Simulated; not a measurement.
Results of a calculation; reference values are marked as such.
The protactinium ion Pa58+, configuration [Ar] 3d10 4s2 4p3. Level of theory: scalar-relativistic Kohn-Sham, PBE, spin-polarised, spherical densities, finite nucleus; open shells are filled with parallel spins first (spin-orbit coupling, left out, can overturn this in heavy ions); Fermi nuclear charge, rms radius 5.6995 fm (a radial shooting solver on a logarithmic mesh with Libxc functionals).

Normalised radial functions P(r) = r R(r), r in bohr:

```
   r/bohr * 3p down, o 4p down (the largest magnitude, 2.84, reaches the edge; | marks zero, & curves that meet)
 0.001598                             &
 0.001802                             &
 0.002031                             o*
  0.00229                             o*
 0.002582                             |&
 0.002888                             |&
 0.003256                             |&
 0.003672                             |o*
  0.00414                             |o*
 0.004668                             |o*
 0.005221                             | o*
 0.005886                             | o*
 0.006637                             | o *
 0.007483                             |  o*
 0.008437                             |  o *
 0.009437                             |   o *
  0.01064                             |   o  *
    0.012                             |    o  *
  0.01353                             |     o  *
  0.01525                             |     o    *
  0.01706                             |      o    *
  0.01923                             |       o    *
  0.02169                             |       o     *
  0.02445                             |        o     *
  0.02757                             |        o      *
  0.03108                             |        o      *
  0.03477                             |        o      *
   0.0392                             |       o      *
   0.0442                             |      o     *
  0.04983                             |    o    *
  0.05618                             | o   *
  0.06284                            o| *
  0.07085                         &   |
  0.07989                   * o       |
  0.09007              *   o          |
   0.1016        *        o           |
   0.1136     *          o            |
   0.1281  *              o           |
   0.1444  *                 o        |
   0.1628   *                     o   |
   0.1836       *                     | o
   0.2053          *                  |       o
   0.2315               *             |             o
    0.261                   *         |                  o
   0.2943                       *     |                    o
   0.3318                         *   |                   o
   0.3741                           * |                o
   0.4185                            *|            o
   0.4718                             *        o
    0.532                             *     o
   0.5998                             *  o
   0.6763                             *o
   0.7564                             *o
   0.8529                             &
   0.9616                             &
```

3p down: eigenvalue -7511.1 eV, 1 radial node at r = 0.0653 bohr, <r> = 0.151 bohr, 90 % of the charge inside 0.225 bohr. 4p down (empty): eigenvalue -3748.7 eV, 2 radial nodes at r = 0.0607, 0.176 bohr, <r> = 0.305 bohr, 90 % of the charge inside 0.435 bohr.

The calculation behind this took 0.17 s of wall time on one thread (processor not recorded).
